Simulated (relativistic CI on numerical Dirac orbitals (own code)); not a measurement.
## Electric-dipole lines of Ts115+

Computed by Dirac-Coulomb-Breit CI, KLI orbitals optimised for each configuration, QED by a radiative potential, unscaled Slater integrals (own radial code, finite nucleus).

CI space: 1s², 1s2s, 1s2p, 1s3s, 1s3p, 1s3d, 1s4s, 1s4p, 1s4d, 1s4f, 1s5s, 1s5p, 1s5d, 1s5f, 1s5g, 1s6s, 1s6p, 1s6d, 2s². Levels of other configurations are missing.

| λ vac (nm) | Lower | Upper | A (s⁻¹) | E lower (Ry) | E upper (Ry) |
| --- | --- | --- | --- | --- | --- |
| 0.02946 | 1s2p ³P°1 [2] | 1s3d ³D2 [12] | 1.27e+16 | 12764.8 | 15858.5 |
| 0.04547 | 1s2p ³P°2 [6] | 1s3d ³D3 [16] | 1.13e+16 | 13922.7 | 15926.7 |
| 0.04559 | 1s2p ¹P°1 [7] | 1s3d ¹D2 [17] | 1.02e+16 | 13928.5 | 15927.4 |
| 0.07960 | 1s2s ³S1 [3] | 1s2p ³P°2 [6] | 1.74e+15 | 12777.9 | 13922.7 |
| 0.12475 | 1s3d ³D2 [12] | 1s4f ³F°3 [26] | 2.54e+15 | 15858.5 | 16588.9 |
| 0.12476 | 1s3p ³P°2 [13] | 1s4d ³D3 [27] | 1.23e+15 | 15858.5 | 16589.0 |
| 0.12493 | 1s3d ³D1 [14] | 1s4f ³F°2 [28] | 2.28e+15 | 15859.7 | 16589.1 |
| 0.13489 | 1s3d ³D3 [16] | 1s4f ³F°4 [30] | 2.47e+15 | 15926.7 | 16602.3 |
| 0.13499 | 1s3d ¹D2 [17] | 1s4f ¹F°3 [31] | 2.35e+15 | 15927.4 | 16602.4 |
| 0.26454 | 1s3p ³P°1 [8] | 1s3d ³D2 [12] | 2.19e+14 | 15514.0 | 15858.5 |
| 0.26788 | 1s4d ³D2 [23] | 1s5f ³F°3 [40] | 4.45e+14 | 16559.7 | 16899.9 |
| 0.26822 | 1s3s ³S1 [9] | 1s3p ³P°2 [13] | 2.86e+14 | 15518.8 | 15858.5 |
| 0.28667 | 1s4f ³F°3 [26] | 1s5g ³G4 [44] | 7.71e+14 | 16588.9 | 16906.8 |
| 0.28671 | 1s4d ³D3 [27] | 1s5f ³F°4 [45] | 4.67e+14 | 16589.0 | 16906.8 |
| 0.28680 | 1s4f ³F°2 [28] | 1s5g ³G3 [46] | 7.34e+14 | 16589.1 | 16906.8 |
| 0.28691 | 1s4d ¹D2 [29] | 1s5f ¹F°3 [47] | 4.45e+14 | 16589.3 | 16906.9 |
| 0.29538 | 1s4f ³F°4 [30] | 1s5g ³G5 [48] | 7.67e+14 | 16602.3 | 16910.8 |
| 0.29547 | 1s4f ¹F°3 [31] | 1s5g ¹G4 [49] | 7.46e+14 | 16602.4 | 16910.8 |
| 0.64419 | 1s4p ³P°1 [18] | 1s4d ³D2 [23] | 6.45e+13 | 16418.3 | 16559.7 |
| 0.65355 | 1s4s ³S1 [19] | 1s4p ³P°2 [22] | 6.84e+13 | 16420.3 | 16559.7 |

Terms are leading LS components. Brackets give the number of a level in order of energy, since labels repeat. The list gives strong lines, with weight on those to low levels, without lines whose two gauges differ by over a factor of 2.5, among the lowest 59 of 60 levels, so that lines to higher ones, which can be the strongest, are missing. Levels whose partners in the same complex of configurations lie outside the list can be far off, and so can their lines. Rates are taken at the computed energies, electric ones in the length gauge.

At this charge energies of transitions that change n are usually good to better than 1 %, and those within a shell (Δn = 0) to a few per cent.

LS names give the leading component of a level, which can be under half, so a name can repeat, a term be missing and a line seem to break the LS rules.

A run of the calculation behind this took 1.7 s of wall time on one thread (processor not recorded).
